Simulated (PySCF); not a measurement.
How methods differ on the ionisation energy of Cf(57+)

Cf(57+) [Kr] 4d5 (6S) → Cf(58+) [Kr] 4d4 (5D), as a difference of total energies. All numbers are calculated (PySCF 2.14, no relativity, point nucleus, in an uncontracted even-tempered set (17 s from 8.3 bohr⁻², ratio 2.5; 11 p from 11 bohr⁻², ratio 2.5; 8 d from 11 bohr⁻², ratio 2.5; 4 f from 48 bohr⁻², ratio 2.7; 3 g from 72 bohr⁻², ratio 2.7)). Correlated levels: outer shells: [Ar] 3d10 frozen; virtual orbitals above 40 to 60 times the deepest correlated orbital energy dropped. The calculations carry no spin-orbit coupling.

| method | ionisation energy (eV) |
| --- | --- |
| UHF | 3605.9 |
| LDA | 3605.4 |
| PBE | 3605.4 |
| PBE0 | 3606.0 |
| r2SCAN | 3606.6 |
| B3LYP | 3605.8 |
| PW91 | 3605.6 |
| MP2 (outer shells) | 3605.4 |
| SCS-MP2 (outer shells) | 3605.1 |

Spin-orbit coupling is strong in these open shells (close to jj coupling). The scalar numbers leave it out and a first-order estimate fails, so it can dominate the gap to the real levels.

The gap to the reference is mostly relativistic.

For comparison: 3581 ± 6 eV (theoretical estimate listed by NIST; NIST Atomic Spectra Database, ionization energies).
